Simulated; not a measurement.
All-electron atom: Tb XLV in [Ne] 3s1 3p6 3d3 4f1 (not the ground configuration). Method: scalar-relativistic Kohn-Sham, PBEsol, spin-polarised, spherical densities, finite nucleus; open shells are filled with parallel spins first (spin-orbit coupling, left out, can overturn this in heavy ions); Fermi nuclear charge, rms radius 5.06 fm; computed with a radial shooting solver on a logarithmic mesh with Libxc functionals.

Local quantities along the radius. ELF = 1/(1 + alpha^2) is the electron localisation function; alpha = (tau - tau_W)/tau_unif compares the Pauli kinetic energy density with that of the uniform gas (summed over spins); r v_xc is r times the local exchange-correlation potential of spin up (hartree bohr); -r V(r) is the screened charge that the Kohn-Sham potential of spin up presents (atomic units); 4 pi r^2 rho is in e/bohr. tau is taken from the large components.

r (bohr)    ELF    alpha    r v_xc  -r V(r)  4 pi r^2 rho
0.000973  0.999  0.02443  -0.09750    64.77         4.142
0.001227  0.999  0.02498   -0.1101    64.69         6.030
0.00156   0.999  0.02607   -0.1271    64.60         8.812
0.001967  0.999  0.02778   -0.1477    64.48         12.57
0.002481  0.999  0.03039   -0.1728    64.34         17.69
0.003129  0.999  0.03430   -0.2027    64.15         24.46
0.003946  0.998  0.04018   -0.2375    63.92         33.08
0.005016  0.998  0.04961   -0.2783    63.63         43.91
0.006326  0.996  0.06426   -0.3218    63.27         55.74
0.007978  0.992  0.08879   -0.3676    62.84         67.79
0.01006   0.983   0.1323   -0.4132    62.31         78.24
0.01269   0.956   0.2145   -0.4550    61.68         84.91
0.01613   0.871   0.3840   -0.4901    60.90         86.12
0.02034   0.672   0.6982   -0.5141    60.01         82.33
0.02565   0.429    1.153   -0.5330    58.98         77.52
0.03235   0.340    1.393   -0.5680    57.80         77.83
0.04113   0.457    1.090   -0.6548    56.48         87.72
0.05186   0.668   0.7056   -0.7655    55.08         102.0
0.06541   0.779   0.5322   -0.8519    53.58         107.7
0.08249   0.728   0.6116   -0.8817    52.04         94.41
0.104     0.435    1.141   -0.8575    50.49         69.63
0.1322    0.255    1.710   -0.8740    48.98         54.47
0.1668    0.486    1.028    -1.025    47.71         57.05
0.2103    0.727   0.6127    -1.126    46.60         56.85
0.2652    0.690   0.6703    -1.070    45.72         39.44
0.3345    0.342    1.387   -0.8692    45.10         17.51
0.4252    0.055    4.145   -0.6383    44.70         5.209
0.5363    0.011    9.359   -0.4698    44.48         1.401
0.6763    0.002    21.75   -0.3917    44.39        0.2880
0.8529    0.000    83.04   -0.2653    44.27       0.02959
1.076     0.000    640.9   -0.1010    44.10      0.001088

On this mesh the ELF has minima near r = 0.032, 0.13 bohr, which separate the shells, and maxima near 0.065 (0.78), 0.24 (0.74).

Run time: the run behind this took 0.13 s on one thread of Arm Neoverse V2. The host was shared with other jobs.
